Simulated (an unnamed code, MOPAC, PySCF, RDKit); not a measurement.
Pair of molecules: H2O (SMILES O) (first 3 atoms) with C3H6O (SMILES CC(C)=O); geometry from B3LYP-D3(BJ)/def2-TZVP.
(charge 0, multiplicity 1):
```csv
atom,x (Å),y (Å),z (Å)
O,-0.7171,0.5854,0.4508
H,-0.6253,-0.0665,1.1680
H,-0.5881,0.0952,-0.3662
C,0.3189,1.2705,3.5420
C,0.1580,-0.2188,3.7104
C,0.5155,-0.7958,5.0572
O,-0.2458,-0.9318,2.8131
H,1.2638,1.6076,3.9726
H,0.2512,1.5538,2.4942
H,-0.4791,1.7714,4.0985
H,0.2118,-1.8382,5.1153
H,1.5970,-0.7241,5.2029
H,0.0495,-0.2195,5.8594
```

Monomers are frozen at their geometry in the pair; levels with a basis set take the counterpoise correction. Rows marked so take none. RDKit's UFF carries no charges.

Correlated levels freeze the cores. CBS: X⁻³ extrapolation of the correlation energy, Hartree–Fock from the larger set. Rows in 6-311+G** carry no dispersion term and start afresh at each structure. The state that PM6 reach isn't checked.

Programs: unnamed code; MOPAC for PM6 (differences of heats of formation); PySCF for 6-311+G** rows, the dispersion terms; RDKit for the force fields.

```csv
level,interaction energy (kJ/mol)
UFF,101.7
PM6,-23.1
SVWN5/def2-TZVPPD,-44.6
r2SCAN-D3(BJ)/def2-TZVPPD,-30.5
B3LYP/6-311+G** (no counterpoise),-26.7
CAM-B3LYP-D3(BJ)/def2-TZVPPD,-31.6
B2PLYP/def2-TZVPPD,[?]
"MP2/CBS(aug-cc-pVDZ, aug-cc-pVTZ)",-27.6
"MP2/CBS(aug-cc-pVDZ, aug-cc-pVTZ) + ΔCCSD(T)/aug-cc-pVDZ",-27.6
```

What belongs in the gaps?


- B2PLYP/def2-TZVPPD, interaction energy (kJ/mol): -25.3
